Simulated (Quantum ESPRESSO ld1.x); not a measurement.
All-electron atom: Fe+ in [Ar] 3d6 4s1. Calculated with ld1.x of Quantum ESPRESSO 7.5: scalar-relativistic Kohn-Sham, LDA (Slater exchange, Perdew-Zunger correlation), spin-polarised, spherical densities, point nucleus; open shells are filled with parallel spins first.

Unscreened Slater integrals over Kohn-Sham orbitals (cm^-1). They are taken over the spin-up orbitals.

integral,value
"F0(4s,4s)",74984
"F0(4s,3d)",93955
"G2(4s,3d)",12498
"F0(4s,3p)",96474
"G1(4s,3p)",5929.9
"F0(4s,3s)",96901
"G0(4s,3s)",4231.1
"F0(3d,3d)",187160
"F2(3d,3d)",84802
"F4(3d,3d)",52420
"F0(3d,3p)",206420
"F2(3d,3p)",96001
"G1(3d,3p)",119040
"G3(3d,3p)",71686
"F0(3d,3s)",211140
"G2(3d,3s)",89911
"F0(3p,3p)",231480
"F2(3p,3p)",115380
"F0(3p,3s)",237280
"G1(3p,3s)",156910
"F0(3s,3s)",243620

Derived for the open shells (J is the average intra-shell exchange parameter used in DFT+U). 3d: Racah B = F2/49 - 5 F4/441 = 1136 cm^-1, C = 35 F4/441 = 4160 cm^-1, C/B = 3.66, F4/F2 = 0.618, J = (F2 + F4)/14 = 9802 cm^-1.

Time and hardware: the run behind this needed 1.3 s of wall time on one thread (processor not recorded).
